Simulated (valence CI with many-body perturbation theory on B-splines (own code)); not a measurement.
**No XCVI: electric-dipole lines**

Computed by valence CI with perturbative core correlation (CI+MBPT): five valence electrons over a frozen Dirac-Fock core [He], a basis of 11 s, 11 p, 10 d, 8 f, 5 g, 2 h functions for each j, with the one-electron correlation potential Σ1, the two-electron term Σ2, the three-electron term Σ3, Breit, model QED; selected CI, second order for the rest, scaled by the run's own slope (own B-spline code, finite nucleus).

The last digits are not significant, and no measured levels were compared; by estimate large intervals hold to a few tenths of a per cent, small ones and those within an open d or f shell to about a per cent. Among the levels kept, up to 7100 cm⁻¹ of a level comes from second order outside the variational space, and about a tenth of that is noise between levels of different J, which matters for small intervals.

Lines 1 to 50 of 600 in falling wavelength, among levels below 2233.3 Ry, chosen from the strongest by gf and those to the six lowest levels. Wavelengths and rates use the calculated energies. Electric multipoles are in the length gauge, E1 and E2 with the static RPA response of the core. Weak lines are less certain than strong ones. Lines between different terms over intervals too small for the method are left out, as are lines whose strength nearly cancels. The highest levels of a list are the least certain.

Levels are named by their leading jj configuration (3d3/2^4 stands for four electrons in 3d with j = 3/2), which in mixed levels can hold well under half, so a name can repeat and another be missing. Letters in brackets count levels of one name in rising energy.

```
λ vac (nm)                               Upper                               Lower   A (s⁻¹)  S (a.u.) with core polarisation  S without
     128.0        (2s^2 2p1/2^2 6h11/2) J=11/2          (2s^2 2p1/2^2 6g9/2) J=9/2  4.21e+07                         5.23e-01   5.23e-01
     93.95          (2s^2 2p1/2^2 6d3/2) J=3/2          (2s^2 2p1/2^2 6p3/2) J=3/2  4.23e+07                         6.92e-02   6.92e-02
     84.18          (2s^2 2p1/2^2 6h9/2) J=9/2          (2s^2 2p1/2^2 6g7/2) J=7/2  1.44e+08                         4.25e-01   4.25e-01
     80.02          (2s^2 2p1/2^2 6g9/2) J=9/2          (2s^2 2p1/2^2 6f7/2) J=7/2  3.05e+08                         7.71e-01   7.71e-01
     63.11          (2s^2 2p1/2^2 6p1/2) J=1/2             (2s^2 2p1/2^2 6s) J=1/2  6.66e+08                         1.65e-01   1.65e-01
     53.51          (2s^2 2p1/2^2 5d3/2) J=3/2          (2s^2 2p1/2^2 5p3/2) J=3/2  1.03e+08                         3.11e-02   3.11e-02
     47.42          (2s^2 2p1/2^2 6g7/2) J=7/2          (2s^2 2p1/2^2 6f5/2) J=5/2  1.41e+09                         5.94e-01   5.94e-01
     47.10          (2s^2 2p1/2^2 5g9/2) J=9/2          (2s^2 2p1/2^2 5f7/2) J=7/2  4.67e+08                         2.41e-01   2.41e-01
     39.30          (2s^2 2p1/2^2 6f7/2) J=7/2          (2s^2 2p1/2^2 6d5/2) J=5/2  3.33e+09                         7.98e-01   7.98e-01
     35.63          (2s^2 2p1/2^2 5p1/2) J=1/2             (2s^2 2p1/2^2 5s) J=1/2  1.69e+09                         7.54e-02   7.54e-02
     27.89          (2s^2 2p1/2^2 5g7/2) J=7/2          (2s^2 2p1/2^2 5f5/2) J=5/2  2.16e+09                         1.85e-01   1.85e-01
     24.49          (2s^2 2p1/2^2 4d3/2) J=3/2          (2s^2 2p1/2^2 4p3/2) J=3/2  3.83e+08                         1.11e-02   1.11e-02
     22.70          (2s^2 2p1/2^2 5f7/2) J=7/2          (2s^2 2p1/2^2 5d5/2) J=5/2  7.10e+09                         3.28e-01   3.28e-01
     19.67          (2s^2 2p1/2^2 6f5/2) J=5/2          (2s^2 2p1/2^2 6d3/2) J=3/2  2.46e+10                         5.55e-01   5.55e-01
     17.75          (2s^2 2p1/2^2 4p1/2) J=1/2             (2s^2 2p1/2^2 4s) J=1/2  5.09e+09                         2.81e-02   2.81e-02
     17.71          (2s^2 2p1/2^2 6d5/2) J=5/2          (2s^2 2p1/2^2 6p3/2) J=3/2  3.93e+10                         6.46e-01   6.46e-01
     11.63          (2s^2 2p1/2^2 4f7/2) J=7/2          (2s^2 2p1/2^2 4d5/2) J=5/2  1.46e+10                         9.07e-02   9.07e-02
     11.31          (2s^2 2p1/2^2 5f5/2) J=5/2          (2s^2 2p1/2^2 5d3/2) J=3/2  5.33e+10                         2.28e-01   2.28e-01
     10.20          (2s^2 2p1/2^2 5d5/2) J=5/2          (2s^2 2p1/2^2 5p3/2) J=3/2  9.34e+10                         2.93e-01   2.93e-01
     8.823      (2s 2p1/2^2 2p3/2 3p1/2) J=5/2     (2s 2p1/2^2 2p3/2 3s) J=3/2 [a]  5.39e+09                         1.10e-02   1.10e-02
     8.563  (2s 2p1/2^2 2p3/2 3p1/2) J=3/2 [a]     (2s 2p1/2^2 2p3/2 3s) J=3/2 [a]  2.18e+09                         2.70e-03   2.71e-03
     8.542  (2s 2p1/2^2 2p3/2 3d3/2) J=5/2 [b]  (2s 2p1/2^2 2p3/2 3p3/2) J=5/2 [b]  1.72e+09                         3.18e-03   3.18e-03
     7.910      (2s 2p1/2^2 2p3/2 3p1/2) J=1/2     (2s 2p1/2^2 2p3/2 3s) J=3/2 [b]  1.26e+10                         6.15e-03   6.15e-03
     7.871      (2s^2 2p1/2 2p3/2 3p1/2) J=5/2     (2s^2 2p1/2 2p3/2 3s) J=3/2 [b]  7.81e+09                         1.13e-02   1.13e-02
     7.868      (2s^2 2p1/2 2p3/2 3d3/2) J=7/2      (2s^2 2p1/2 2p3/2 3p3/2) J=7/2  2.16e+09                         4.15e-03   4.15e-03
     7.847  (2s 2p1/2^2 2p3/2 3p1/2) J=3/2 [b]     (2s 2p1/2^2 2p3/2 3s) J=3/2 [b]  8.15e+09                         7.77e-03   7.78e-03
     7.684  (2s^2 2p1/2 2p3/2 3p1/2) J=3/2 [a]         (2s^2 2p1/2 2p3/2 3s) J=1/2  5.04e+09                         4.51e-03   4.51e-03
     7.636  (2s^2 2p1/2 2p3/2 3p1/2) J=3/2 [a]         (2s^2 2p1/2 2p3/2 3s) J=5/2  3.98e+09                         3.50e-03   3.50e-03
     7.408      (2s 2p1/2^2 2p3/2 3d3/2) J=7/2      (2s 2p1/2^2 2p3/2 3p3/2) J=7/2  2.60e+09                         4.17e-03   4.17e-03
     7.274      (2s^2 2p1/2 2p3/2 3p1/2) J=5/2         (2s^2 2p1/2 2p3/2 3s) J=5/2  9.02e+09                         1.03e-02   1.03e-02
     7.173      (2s^2 2p1/2 2p3/2 3p1/2) J=1/2     (2s^2 2p1/2 2p3/2 3s) J=3/2 [a]  1.72e+10                         6.26e-03   6.26e-03
     7.009  (2s^2 2p1/2 2p3/2 3p1/2) J=3/2 [a]     (2s^2 2p1/2 2p3/2 3s) J=3/2 [a]  9.34e+09                         6.35e-03   6.35e-03
     6.985  (2s 2p1/2^2 2p3/2 3p1/2) J=3/2 [b]         (2s 2p1/2^2 2p3/2 3s) J=1/2  1.02e+10                         6.85e-03   6.85e-03
     6.919          (2s^2 2p1/2^2 3p1/2) J=1/2             (2s^2 2p1/2^2 3s) J=1/2  2.31e+10                         7.56e-03   7.56e-03
     6.604          (2s^2 2p3/2^2 3p1/2) J=5/2             (2s^2 2p3/2^2 3s) J=3/2  1.41e+10                         1.21e-02   1.21e-02
     6.571  (2s^2 2p1/2 2p3/2 3d3/2) J=5/2 [b]  (2s^2 2p1/2 2p3/2 3p3/2) J=5/2 [a]  2.44e+09                         2.05e-03   2.05e-03
     6.562          (2s^2 2p3/2^2 3p1/2) J=3/2             (2s^2 2p3/2^2 3s) J=3/2  5.41e+09                         3.02e-03   3.02e-03
     6.527      (2s 2p1/2^2 2p3/2 3p1/2) J=5/2         (2s 2p1/2^2 2p3/2 3s) J=5/2  1.36e+10                         1.12e-02   1.12e-02
     6.384  (2s 2p1/2^2 2p3/2 3p1/2) J=3/2 [a]         (2s 2p1/2^2 2p3/2 3s) J=5/2  2.40e+10                         1.23e-02   1.23e-02
     6.229          (2s^2 2p3/2^2 3p1/2) J=1/2             (2s^2 2p3/2^2 3s) J=1/2  3.15e+10                         7.50e-03   7.51e-03
     6.140  (2s^2 2p1/2 2p3/2 3p3/2) J=5/2 [b]          (2s^2 2p1/2^2 4d3/2) J=3/2  5.97e+09                         4.09e-03   4.09e-03
     6.023          (2s^2 2p3/2^2 3p1/2) J=5/2             (2s^2 2p3/2^2 3s) J=5/2  1.61e+10                         1.04e-02   1.04e-02
     5.988          (2s^2 2p3/2^2 3p1/2) J=3/2             (2s^2 2p3/2^2 3s) J=5/2  2.82e+10                         1.20e-02   1.20e-02
     5.914          (2s^2 2p1/2^2 4f5/2) J=5/2          (2s^2 2p1/2^2 4d3/2) J=3/2  9.71e+10                         5.95e-02   5.95e-02
     5.214          (2s^2 2p1/2^2 4d5/2) J=5/2          (2s^2 2p1/2^2 4p3/2) J=3/2  2.51e+11                         1.05e-01   1.05e-01
     5.017  (2s^2 2p1/2 2p3/2 3p1/2) J=3/2 [b]     (2s^2 2p1/2 2p3/2 3s) J=3/2 [b]  1.29e+10                         3.22e-03   3.22e-03
     5.012          (2s^2 2p1/2^2 6d3/2) J=3/2          (2s^2 2p1/2^2 6p1/2) J=1/2  1.34e+12                         3.32e-01   3.32e-01
     4.885          (2s^2 2p1/2^2 6p3/2) J=3/2             (2s^2 2p1/2^2 6s) J=1/2  1.48e+12                         3.40e-01   3.40e-01
     4.787  (2s^2 2p1/2 2p3/2 3p1/2) J=3/2 [b]         (2s^2 2p1/2 2p3/2 3s) J=1/2  1.04e+10                         2.26e-03   2.26e-03
     4.768  (2s^2 2p1/2 2p3/2 3p1/2) J=3/2 [b]         (2s^2 2p1/2 2p3/2 3s) J=5/2  4.20e+10                         8.98e-03   8.98e-03
```

The calculation behind this took 2 min of wall time on one thread of Arm Neoverse V1. The host was shared with other jobs, which can slow a run.
